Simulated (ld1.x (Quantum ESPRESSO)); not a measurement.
Values are calculated unless marked as measured or tabulated.
**Potentials for astatine compared**

Generated with ld1.x 7.5 (TM, RRKJ, ultrasoft, PAW), atompaw 4.2 or ONCVPSP 4.0.1. The cutoff is in Ry: for ld1.x and atompaw files where the sum of valence levels is converged to 10 mRy in a Bessel basis, for ONCV files where the hardest occupied wave has 1 mHa per electron of residual kinetic energy. The error is the largest all-electron minus pseudo excitation energy over each file’s own four to seven test configurations (ionisations up to +4, promotions, holes and added fractions of an electron), all of which were solved. The labels leave out finer settings (local radius, basis sizes, second energies), which also bear on the numbers. Spin-polarised tests are not counted. The rows are a selection from randomly drawn settings: files with unsolved tests, undetermined cutoffs or missed reference levels are left out.

A true bound ghost makes a file unfit for plane-wave use even where its test errors are small: the radial tests pick states by their node count and pass the ghost by.

```tsv
potential	cutoff (Ry)	largest error (meV)	bound ghosts
TM semilocal, BP86, scalar-relativistic, rc 1.30/2.25 (sp), local s, core correction yes, reference 6s2 6p4.5	140	-207	none
TM semilocal, LDA (PZ), scalar-relativistic, rc 1.50/2.20/1.55 (spd), local s, core correction yes, reference 5d10 6s2 6p5	70	-195	none
TM, PBE, scalar-relativistic, rc 1.30/2.10 (sp), local smoothed, core correction yes, reference 6s2 6p4	140	-210	s, d
```

Question: Fill in the row for At: ultrasoft, PBE, scalar-relativistic, rc 1.75/2.10/2.25 (spd), local smoothed, core correction yes, reference 6s2 6p3.5.

Answer: cutoff 15 Ry, largest error -238 meV, bound ghosts: none.

Question: Fill in the row for At: TM semilocal, LDA (PZ), scalar-relativistic, rc 1.80/1.70/1.05 (spd), local d, core correction yes, reference 5d10 6s2 6p5.

Answer: cutoff 110 Ry, largest error +36 meV, bound ghosts: none.

Cost: 5 timed runs behind this took 1.3 to 2.2 s of wall time each (median 1.9 s), on one thread (processor not recorded).
